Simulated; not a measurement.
A made-up structure of C3H5B, closed shell:

```
9
angstrom
C -0.5845 1.1262 -0.9596
C 0.0289 0.1791 -0.2649
B 1.1088 -0.8000 0.0386
C -0.1148 -0.6513 0.9748
H -0.0434 0.4286 -1.2926
H -1.5353 1.5525 -0.6475
H 2.1378 -1.3332 -0.2043
H -0.8840 -1.4253 0.9961
H -0.0049 -0.1619 1.9441
```

It is relaxed with PBE-D4/def2-SVP and then PBE0-D4/def2-TZVP. Atoms count as bonded within 1.22 times the sum of their covalent radii (H–H: 0.88 Å). The end point is not checked to be a true minimum.

Problem. Does its bonding change? (Judge from chemistry; the calculation decides.)

Solution. Computed: Yes. Formed: none; broken: C2–H5.

Where it ends: The first stage lowers the energy by 5.15 eV in 12 steps. It ends as C₃H₅B ([CH2][C]1[BH][CH2]1):
```xyz
9
angstrom
C -0.5711 0.9379 -0.9697
C 0.0392 0.0370 -0.2135
B 1.1100 -0.9322 0.1489
C -0.0974 -0.6941 1.0878
H -0.1477 1.2477 -1.9209
H -1.5103 1.4018 -0.6770
H 2.1288 -1.4964 -0.0653
H -0.8773 -1.4522 1.1786
H 0.0342 -0.1350 2.0158
```

Labels in which every atom is bracketed show which atoms are joined, not bond orders.

For scale, one of the runs: PBE0-D4/def2-TZVP relaxation, 154 basis functions, launched by `dft run in.yaml --threads 2 --pin off --events-out ev --progress --plain --max-ram 4352MiB`. Hardware: 2 CPU threads of an Arm Neoverse V2, shared host. Wall time about 15 s.
